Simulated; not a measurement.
Reactions of BClH$_{4}$O$_{2}$Si, SMILES `OB(Cl)O[SiH3]`.

Gas-phase electronic energies from the program, PBE0-D4/def2-TZVP geometries. CBS: MP2 limit from def2 TZ/QZ plus the TZ coupled-cluster correction, frozen cores. This one scheme is used for every species. Functionals use def2-TZVPP. For Br, Ga, Ge outer-core shells are correlated without core-valence functions, which leaves a few kJ/mol of doubt a bond. Scalar relativity is left out up to krypton. Each species was taken in one conformer, which may not be the lowest.

```csv
reaction,r2SCAN-D4 (kJ/mol),CCSD/CBS(def2) (kJ/mol),B2PLYP (kJ/mol),CCSD(T)/CBS(def2) (kJ/mol)
`OB(Cl)O[SiH3]` + `[NH2][Ga]([NH2])[Br]` → `NB(O)O[SiH3]` + `[NH2][Ga]([Cl])[Br]`,-88,-86,-88,-83
`OB(Cl)O[SiH3]` + `[NH2][GeH3]` → `[SiH3][NH][GeH3]` + `OB(O)Cl`,34,34,36,33
`OB(Cl)O[SiH3]` + `CC` → `CCB(O)O[SiH3]` + HCl,89,83,90,82
`OB(Cl)O[SiH3]` + `O[SiH](F)[SiH3]` → `O[SiH](F)[SiH2][SiH3]` + `OB(O)Cl`,71,85,86,81
`OB(Cl)O[SiH3]` + `CO[Si](C)(O)Br` → `C[Si](O)(Br)O[SiH3]` + `COB(O)Cl`,-17,-18,-17,-18
`OB(Cl)O[SiH3]` + `N[SiH](N)Cl` → `OB(Cl)Cl` + `N[SiH](N)O[SiH3]`,33,35,34,33
`OB(Cl)O[SiH3]` + `F[SiH]1[CH2][AlH]1` → `F[Si]1([SiH3])[CH2][AlH]1` + `OB(O)Cl`,73,86,86,82
`OB(Cl)O[SiH3]` + `C[SiH3]` → `OB(Cl)C[SiH3]` + `O[SiH3]`,110,110,113,107
`OB(Cl)O[SiH3]` + NH₃ → `NB(O)O[SiH3]` + HCl,-4,-8,-6,-6
`OB(Cl)O[SiH3]` + `O=C/C=C\O` → `O[B-]1(Cl)OC=CC=[O+]1` + `O[SiH3]`,9,9,17,8
```

Largest T1 diagnostic: 0.018, for `O=C/C=C\O`.

Wall times of runs on species here (2 to 15 atoms): PBE0-D4/def2-TZVPP single point (26 runs), 0.2 to 22 s each on 2 to 8 threads, plus one NVIDIA H100 GPU for 4 of the runs; PBE0-D4/def2-TZVP vibrational analysis (20 runs), 1.5 s to 5 min each on 2 to 8 threads. They ran on various AMD EPYC, Arm Neoverse and Intel Xeon processors (where recorded). Some hosts and some GPUs were shared with other jobs. The program was a development build.
